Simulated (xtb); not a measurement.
The multiplicity was assumed; other spin states weren't computed.

Species: B3N3 cluster started as a six-membered ring (charge 0, multiplicity 1).

Method: xtb with GFN2-xTB.

```
xtb start.xyz --ohess tight --gfn 2 --chrg 0 --uhf 0 --iterations 400

# start.xyz
6

B      1.195100    -0.000800     0.003300
N      0.733400     1.267800     0.002600
B     -0.596700     1.034800    -0.000900
N     -1.465200     0.001000    -0.004700
B     -0.598200    -1.034100    -0.002400
N      0.731600    -1.268800     0.002200
```

Output:

```
[...]
   2    -12.6274734 -0.710543E-14  0.183E-06    2.36   22365.9  T
   3    -12.6274734 -0.301981E-13  0.476E-07    2.36   85826.6  T

   *** convergence criteria satisfied after 3 iterations ***

         #    Occupation            Energy/Eh            Energy/eV
      -------------------------------------------------------------
         1        2.0000           -0.6146786             -16.7263
       ...           ...                  ...                  ...
         6        2.0000           -0.4934288             -13.4269
         7        2.0000           -0.4795420             -13.0490
         8        2.0000           -0.4714607             -12.8291
         9        2.0000           -0.4266144             -11.6088
        10        2.0000           -0.4265517             -11.6071
        11        2.0000           -0.3999862             -10.8842
        12        2.0000           -0.3999048             -10.8820 (HOMO)
        13                         -0.3131498              -8.5212 (LUMO)
        14                         -0.2144569              -5.8357
        15                         -0.2143738              -5.8334
        16                         -0.1929919              -5.2516
        17                         -0.1929358              -5.2501
       ...                                ...                  ...
        24                          0.7311124              19.8946
      -------------------------------------------------------------
                  HL-Gap            0.0867549 Eh            2.3607 eV
             Fermi-level           -0.3565273 Eh           -9.7016 eV


         :::::::::::::::::::::::::::::::::::::::::::::::::::::
         ::                     SUMMARY                     ::
         :::::::::::::::::::::::::::::::::::::::::::::::::::::
         :: total energy             -12.445986120079 Eh    ::
         :: gradient norm              0.000531690130 Eh/a0 ::
         :: HOMO-LUMO gap              2.360721659632 eV    ::
         ::.................................................::
         :: SCC energy               -12.627473285899 Eh    ::
         :: -> isotropic ES            0.109831973760 Eh    ::
         :: -> anisotropic ES          0.005886714759 Eh    ::
         :: -> anisotropic XC         -0.000320231202 Eh    ::
         :: -> dispersion             -0.003433558084 Eh    ::
         :: repulsion energy           0.181487165820 Eh    ::
         :: add. restraining           0.000000000000 Eh    ::
         :: total charge               0.000000000000 e     ::
         :::::::::::::::::::::::::::::::::::::::::::::::::::::

           -------------------------------------------------
          |                Numerical Hessian                |
           -------------------------------------------------
step length          :   0.00500
SCC accuracy         :   0.30000
Hessian scale factor :   1.00000
frozen atoms in %    :   0.00000    0
RMS gradient         :   0.00053
estimated CPU  time      0.00 min
estimated wall time      0.00 min

writing file <hessian>.

 projected vibrational frequencies (cm⁻¹)
eigval :       -0.00    -0.00    -0.00    -0.00     0.00     0.00
eigval :      433.81   434.13   480.01   480.03   485.08   487.50
eigval :     1085.33  1159.58  1160.74  1425.55  1670.66  1671.68
           -------------------------------------------------
          |                Property Printout                |
           -------------------------------------------------

    * Orbital Energies and Occupations

         #    Occupation            Energy/Eh            Energy/eV
      -------------------------------------------------------------
         1        2.0000           -0.6146786             -16.7263
         2        2.0000           -0.5990379             -16.3007
         3        2.0000           -0.5989976             -16.2996
         4        2.0000           -0.5080081             -13.8236
         5        2.0000           -0.5080058             -13.8235
         6        2.0000           -0.4934288             -13.4269
         7        2.0000           -0.4795420             -13.0490
         8        2.0000           -0.4714607             -12.8291
         9        2.0000           -0.4266144             -11.6088
        10        2.0000           -0.4265517             -11.6071
        11        2.0000           -0.3999862             -10.8842
        12        2.0000           -0.3999048             -10.8820 (HOMO)
        13                         -0.3131499              -8.5212 (LUMO)
        14                         -0.2144569              -5.8357
        15                         -0.2143738              -5.8334
        16                         -0.1929919              -5.2516
        17                         -0.1929358              -5.2501
        18                         -0.1014026              -2.7593
        19                          0.2193353               5.9684
        20                          0.3911876              10.6448
        21                          0.3914224              10.6511
        22                          0.6447303              17.5440
        23                          0.6448700              17.5478
        24                          0.7311124              19.8946
      -------------------------------------------------------------
                  HL-Gap            0.0867549 Eh            2.3607 eV
             Fermi-level           -0.3565273 Eh           -9.7016 eV

     #   Z          covCN         q      C6AA      α(0)
     1   5 B        2.596     0.392    16.352     6.869
     2   7 N        1.682    -0.392    30.928     8.216
     3   5 B        2.598     0.392    16.341     6.864
     4   7 N        1.682    -0.392    30.926     8.216
     5   5 B        2.598     0.392    16.343     6.865
     6   7 N        1.682    -0.392    30.928     8.216

 Mol. C6AA /au·bohr⁶  :        824.995560
 Mol. C8AA /au·bohr⁸  :      23848.119190
 Mol. α(0) /au        :         45.245118

Wiberg/Mayer (AO) data.
largest (>0.10) Wiberg bond orders for each atom

 ---------------------------------------------------------------------------
     #   Z sym  total        # sym  WBO       # sym  WBO       # sym  WBO
 ---------------------------------------------------------------------------
     1   5 B    3.387 --     2 N    1.524     6 N    1.524     3 B    0.134
                             5 B    0.134
     2   7 N    3.216 --     1 B    1.524     3 B    1.524
     3   5 B    3.387 --     4 N    1.524     2 N    1.524     5 B    0.134
                             1 B    0.134
     4   7 N    3.215 --     3 B    1.524     5 B    1.524
     5   5 B    3.387 --     6 N    1.524     4 N    1.524     3 B    0.134
                             1 B    0.134
     6   7 N    3.216 --     1 B    1.524     5 B    1.524
 ---------------------------------------------------------------------------

Topologies differ in total number of bonds
Writing topology from bond orders to xtbtopo.mol

molecular dipole:
                 x           y           z       tot (Debye)
 q only:       -0.000      -0.000      -0.000
   full:        0.001      -0.000      -0.000       0.002
molecular quadrupole (traceless):
                xx          xy          yy          xz          yz          zz
 q only:       -0.754       0.000      -0.754      -0.009       0.002       1.508
  q+dip:       -0.219       0.001      -0.224      -0.006       0.005       0.443
   full:       -1.109       0.001      -1.109      -0.015       0.005       2.218

           -------------------------------------------------
Molecule has the following symmetry elements: (C3) 3*(C2) (S3) 4*(sigma)
It seems to be the D3h point group
          |                Geometry Summary                 |
           -------------------------------------------------

      molecular mass/u    :       74.4531938
   center of mass at/Å    :       -0.0000086      -0.0000145       0.0000188
  moments of inertia/u·Å² :        0.6819931E+02   0.6826030E+02   0.1364596E+03
rotational constants/cm⁻¹ :        0.2471819E+00   0.2469610E+00   0.1235357E+00

 * 6 selected distances

     #   Z          #   Z                                           value/Å
     1   5 B        2   7 N                                       1.3500051 (min)
     2   7 N        3   5 B                                       1.3503583
     3   5 B        4   7 N                                       1.3502035
     4   7 N        5   5 B                                       1.3502321
     1   5 B        6   7 N                                       1.3500584
     5   5 B        6   7 N                                       1.3503606 (max)

 * 1 distinct bonds (by element types)

   Z      Z             #   av. dist./Å        max./Å        min./Å
   5 B    7 N           6     1.3502030     1.3503606     1.3500051

           -------------------------------------------------
          |               Frequency Printout                |
           -------------------------------------------------
 projected vibrational frequencies (cm⁻¹)
eigval :       -0.00    -0.00    -0.00    -0.00     0.00     0.00
eigval :      433.81   434.13   480.01   480.03   485.08   487.50
eigval :     1085.33  1159.58  1160.74  1425.55  1670.66  1671.68
 reduced masses (amu)
   1: 12.72   2: 12.72   3: 12.78   4: 12.69   5: 12.88   6: 12.82   7: 11.90   8: 11.90
   9: 12.09  10: 12.09  11: 11.75  12: 12.20  13: 13.06  14: 13.22  15: 13.22  16: 11.90
  17: 11.71  18: 11.71
 IR intensities (km·mol⁻¹)
   1:  0.00   2:  0.00   3:  0.00   4:  0.00   5:  0.00   6:  0.00   7:  0.00   8:  0.00
   9: 92.14  10: 92.39  11:  0.00  12:237.18  13:  0.00  14: 15.66  15: 15.79  16:  0.01
  17:553.17  18:553.38
 Raman intensities (Ä⁴*amu⁻¹)
   1:  0.00   2:  0.00   3:  0.00   4:  0.00   5:  0.00   6:  0.00   7:  0.00   8:  0.00
   9:  0.00  10:  0.00  11:  0.00  12:  0.00  13:  0.00  14:  0.00  15:  0.00  16:  0.00
  17:  0.00  18:  0.00
 output can be read by thermo (or use thermo option).
 writing <g98.out> molden fake output.
 recommended (thermochemical) frequency scaling factor: 1.0
           -------------------------------------------------
          |             Thermodynamic Functions             |
           -------------------------------------------------

d3h symmetry found (for desy threshold:  0.10E+00) used in thermo

          ...................................................
          :                      SETUP                      :
          :.................................................:
          :  # frequencies                          12      :
          :  # imaginary freq.                       0      :
          :  linear?                             false      :
          :  only rotor calc.                    false      :
          :  symmetry                              d3h      :
          :  rotational number                       6      :
          :  scaling factor                  1.0000000      :
          :  rotor cutoff                   50.0000000 cm⁻¹ :
          :  imag. cutoff                  -20.0000000 cm⁻¹ :
          :.................................................:

    mode    ω/cm⁻¹     T·S(HO)/kcal·mol⁻¹    T·S(FR)/kcal·mol⁻¹   T·S(vib)
   ------------------------------------------------------------------------
   ------------------------------------------------------------------------

   temp. (K)  partition function   enthalpy   heat capacity  entropy
                                   cal/mol     cal/K/mol   cal/K/mol   J/K/mol
 298.15  VIB   1.99                  991.624      8.878      4.690
         ROT  0.101E+05              888.752      2.981     21.313
         INT  0.202E+05             1880.377     11.859     26.003
         TR   0.622E+27             1481.254      4.968     38.821
         TOT                        3361.6306    16.8269    64.8243   271.2249

       T/K    H(0)-H(T)+PV         H(T)/Eh          T*S/Eh         G(T)/Eh
   ------------------------------------------------------------------------
    298.15    0.535710E-02    0.303579E-01    0.308001E-01   -0.442181E-03
   ------------------------------------------------------------------------

         :::::::::::::::::::::::::::::::::::::::::::::::::::::
         ::                  THERMODYNAMIC                  ::
         :::::::::::::::::::::::::::::::::::::::::::::::::::::
         :: total free energy         -12.446428300817 Eh   ::
         ::.................................................::
         :: total energy              -12.445986120079 Eh   ::
         :: zero point energy           0.025000835558 Eh   ::
         :: G(RRHO) w/o ZPVE           -0.025443016296 Eh   ::
         :: G(RRHO) contrib.           -0.000442180738 Eh   ::
         :::::::::::::::::::::::::::::::::::::::::::::::::::::

optimized geometry written to: xtbopt.xyz

           -------------------------------------------------
          | TOTAL ENERGY              -12.445986120079 Eh   |
          | TOTAL ENTHALPY            -12.415628185153 Eh   |
          | TOTAL FREE ENERGY         -12.446428300817 Eh   |
          | GRADIENT NORM               0.000531691971 Eh/α |
          | HOMO-LUMO GAP               2.360721557050 eV   |
           -------------------------------------------------

------------------------------------------------------------------------
```

Cost: roughly 0.10 core-seconds.
